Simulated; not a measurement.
A set of 12 reactions (ligand exchange), with CCSD(T)/CBS values in kJ/mol:

| reaction | ΔE |
| --- | --- |
| `BC(C)CO` + `O[SiH2]S[SiH3]` → `BO[SiH2]S[SiH3]` + `CCCO` | -133.3 |
| `[CH3][Ge]([OH])([F])[Cl]` + NH₃ → `[CH3][Ge]([NH2])([F])[Cl]` + H₂O | 24.1 |
| `C[O][SnH]([F])[Cl]` + CH₃SH → `C[S][SnH]([F])[Cl]` + CH₃OH | -39.2 |
| `O[Si](F)(Cl)O[SiH3]` + CH₃NH₂ → `CN[Si](O)(F)Cl` + `O[SiH3]` | 57.1 |
| `C=C[O][AlH][SnH3]` + `OC(F)(F)F` → `FC(F)(F)[O][SnH3]` + `C=C[O][AlH2]` | 4.9 |
| `BN[SiH](C)C` + `BN[SiH2]C` → `BN([SiH2]C)[SiH](C)C` + `BN` | -6.4 |
| `[OH][Mg][N]([SiH3])[SiH3]` + NH₃ → `[NH2][Mg][OH]` + `[SiH3]N[SiH3]` | 45.7 |
| `C[O][SbH][SiH3]` + `CCO` → `CC[O][SbH][O]C` + SiH₄ | -14.0 |
| `C[CH2][AlH][SeH]` + `O[SiH3]` → `C[CH2][AlH][O][SiH3]` + H₂Se | -33.1 |
| `N[Si@H](F)N[Si@@H](N)Cl` + `N[SiH](N)F` → `N[Si@H](F)N[Si@H](N)F` + `N[SiH](N)Cl` | -2.8 |
| `B[SiH2][CH2][GeH3]` + NH₃ → `N[SiH2][CH2][GeH3]` + BH₃ | -66.4 |
| `[SiH3][O][Ge][O][SiH3]` + `N[SiH](N)N` → `N[SiH](N)N[SiH3]` + `[OH][Ge][O][SiH3]` | 42.8 |

Isolated molecules relaxed with PBE0-D4/def2-TZVP; ΔE leaves out vibrations. CBS: MP2 limit from def2 TZ/QZ plus the TZ coupled-cluster correction, frozen cores. This one scheme is used for every species. Functionals use def2-TZVPP. B3LYP here is the variant with VWN-RPA as its local correlation; programs differ in this. def2 core potentials past Kr. For Ge, Mg, Sb, Se, Sn outer-core shells are correlated without core-valence functions, which leaves a few kJ/mol of doubt a bond. Scalar relativity is left out up to krypton. One conformer a species, not always the lowest. Close contacts that the SMILES don't draw, and that count in the energies: O···B 1.76 Å in `BC(C)CO`.

Question: Give the mean, mean absolute and largest difference (level minus CCSD(T)/CBS, kJ/mol) for: r2SCAN-D4, PBE0-D4, ωB97X-V, PBE, PBE0, B3LYP, HF/def2-TZVPP, SCS-MP2/def2-TZVPP, CCSD/def2-TZVPP, CCSD(T)/def2-TZVPP, MP2/def2-QZVPP, SCS-MP2/def2-QZVPP, HF/CBS(def2), CCSD/CBS(def2). (Estimate.)

Answer: The calculation gave: 
```json
{"level": "r2SCAN-D4", "mean": "0.7", "mean absolute": "2.6", "largest": "5.9"}
{"level": "PBE0-D4", "mean": "2.4", "mean absolute": "6.9", "largest": "15.9"}
{"level": "ωB97X-V", "mean": "-1.3", "mean absolute": "3.3", "largest": "-9.3"}
{"level": "PBE", "mean": "3.9", "mean absolute": "9.2", "largest": "18.2"}
{"level": "PBE0", "mean": "3.6", "mean absolute": "7.9", "largest": "18.7"}
{"level": "B3LYP", "mean": "-0.6", "mean absolute": "5.6", "largest": "-15.5"}
{"level": "HF/def2-TZVPP", "mean": "-2.5", "mean absolute": "12.6", "largest": "-39.7"}
{"level": "SCS-MP2/def2-TZVPP", "mean": "-1.9", "mean absolute": "4.2", "largest": "-9.2"}
{"level": "CCSD/def2-TZVPP", "mean": "0.1", "mean absolute": "2.5", "largest": "-6.3"}
{"level": "CCSD(T)/def2-TZVPP", "mean": "0.2", "mean absolute": "1.5", "largest": "-3.7"}
{"level": "MP2/def2-QZVPP", "mean": "-1.4", "mean absolute": "2.2", "largest": "-9.2"}
{"level": "SCS-MP2/def2-QZVPP", "mean": "-2.1", "mean absolute": "4.2", "largest": "-9.8"}
{"level": "HF/CBS(def2)", "mean": "-3.0", "mean absolute": "13.6", "largest": "-42.1"}
{"level": "CCSD/CBS(def2)", "mean": "-0.1", "mean absolute": "1.9", "largest": "-5.3"}
```

The largest T1 diagnostic in the set is 0.015, for `[OH][Ge][O][SiH3]` (customary mark 0.02).

CCSD(T)/CBS is a level of theory with its own doubt, and the functionals carry their triple-zeta basis error, so these figures describe this set and don't rank the functionals.

Wall-clock times of runs on species here (3 to 21 atoms): PBE0-D4/def2-TZVPP single point (45 runs), 0.2 to 12 s each on 2 to 4 threads, plus one NVIDIA H100 GPU for 7 of the runs; r2SCAN-D4/def2-TZVPP single point (45 runs), 0.45 to 14 s each on 2 to 4 threads, plus one NVIDIA H100 GPU for 7 of the runs; CCSD(T)/def2-QZVPP single point (10 runs), 1.4 to 87 s each on 2 to 4 threads, plus one NVIDIA H100 GPU for 2 of the runs; MP2/def2-QZVPP single point (35 runs), 2.5 to 55 s each on 2 to 4 threads, plus one NVIDIA H100 GPU for 8 of the runs; PBE0-D4/def2-TZVP relaxation (45 runs), 0.8 s to 2.4 min each on 2 to 4 threads, plus one NVIDIA H100 GPU for 8 of the runs; PBE0-D4/def2-TZVP vibrational analysis (32 runs), 0.8 s to 5 min each on 2 to 4 threads, plus one NVIDIA H100 GPU for 2 of the runs. They ran on various AMD EPYC, Arm Neoverse and Intel Xeon processors (where recorded). Some hosts and some GPUs were shared, so the times are rough. The program was a development build.
